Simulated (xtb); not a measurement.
SeCl⁺ is run here spin-restricted (`--uhf 0`), although, like O₂, it has two electrons in a degenerate π* pair and a triplet ground state. The run puts one electron in each π* orbital without spin polarisation, which is why the printed HOMO-LUMO gap is zero.

xtb input (GFN1-xTB):

```bash
xtb mol.xyz --gfn 1 --opt tight --chrg 1 --uhf 0
```
mol.xyz:
```
2

Se    -0.00000000    -0.00000000    -0.68077172
Cl     0.00000000     0.00000000     1.36154344
```

End of the output:

```
         :::::::::::::::::::::::::::::::::::::::::::::::::::::
         ::                     SUMMARY                     ::
         :::::::::::::::::::::::::::::::::::::::::::::::::::::
         :: total energy              -7.011662888578 Eh    ::
         :: gradient norm              0.000333776210 Eh/a0 ::
         :: HOMO-LUMO gap              0.000000000000 eV    ::
         ::.................................................::
         :: SCC energy                -7.018621159624 Eh    ::
         :: -> electrostatic           0.153553778999 Eh    ::
         :: repulsion energy           0.007367905369 Eh    ::
         :: dispersion energy         -0.000409634323 Eh    ::
         :: halogen bond corr.         0.000000000000 Eh    ::
         :: add. restraining           0.000000000000 Eh    ::
         :: total charge               1.000000000000 e     ::
         :::::::::::::::::::::::::::::::::::::::::::::::::::::

           -------------------------------------------------
          |                Property Printout                |
           -------------------------------------------------

    * Orbital Energies and Occupations

         #    Occupation            Energy/Eh            Energy/eV
      -------------------------------------------------------------
         1        2.0000           -1.2749124             -34.6921
         2        2.0000           -1.2269774             -33.3878
         3        2.0000           -0.8166587             -22.2224
         4        2.0000           -0.7917089             -21.5435
         5        2.0000           -0.7917089             -21.5435
         6        1.0000           -0.6953498             -18.9214 (HOMO)
         7        1.0000           -0.6953498             -18.9214 (LUMO)
         8                         -0.5663791             -15.4120
         9                         -0.3971872             -10.8080
        10                         -0.3971872             -10.8080
        11                         -0.3872716             -10.5382
        12                         -0.3872716             -10.5382
        13                         -0.3858122             -10.4985
        14                         -0.3858122             -10.4985
        15                         -0.3506385              -9.5414
        16                         -0.3118813              -8.4867
        17                         -0.3118813              -8.4867
        18                          0.1060683               2.8863
      -------------------------------------------------------------
                  HL-Gap            0.0000000 Eh            0.0000 eV
             Fermi-level           -0.6953498 Eh          -18.9214 eV

  Mulliken/CM5 charges         n(s)   n(p)   n(d)
     1Se    0.42320  0.43006   1.980  3.524  0.073
     2Cl    0.57680  0.56994   1.958  4.437  0.029

Wiberg/Mayer (AO) data.
largest (>0.10) Wiberg bond orders for each atom

 ---------------------------------------------------------------------------
     #   Z sym  total        # sym  WBO       # sym  WBO       # sym  WBO
 ---------------------------------------------------------------------------
     1  34 Se   1.608 --     2 Cl   1.608
     2  17 Cl   1.608 --     1 Se   1.608
 ---------------------------------------------------------------------------

Topologies differ in total number of bonds
Writing topology from bond orders to xtbtopo.mol

 dipole moment from electron density (au)
     X       Y       Z
  -0.0000   0.0000   0.7317  total (Debye):    1.860

           -------------------------------------------------
          |                Geometry Summary                 |
           -------------------------------------------------

      molecular mass/u    :      114.4123261
   center of mass at/Å    :        0.0000000       0.0000000      -0.0416243
  moments of inertia/u·Å² :        0.2690809E-49   0.9877142E+02   0.9877142E+02
rotational constants/cm⁻¹ :        0.6264893E+51   0.1706732E+00   0.1706732E+00

 * 1 selected distances

     #   Z          #   Z                                           value/Å
     0   0          0   0                                         0.0000000 (max)
Note: The following floating-point exceptions are signalling: IEEE_UNDERFLOW_FLAG IEEE_DENORMAL
normal termination of xtb

 * 0 distinct bonds (by element types)

   Z      Z             #   av. dist./Å        max./Å        min./Å

optimized geometry written to: xtbopt.xyz

           -------------------------------------------------
          | TOTAL ENERGY               -7.011662888578 Eh   |
          | GRADIENT NORM               0.000333776210 Eh/α |
          | HOMO-LUMO GAP               0.000000000000 eV   |
           -------------------------------------------------

------------------------------------------------------------------------
------------------------------------------------------------------------
 total:
 SCF:
 ANC optimizer:
```
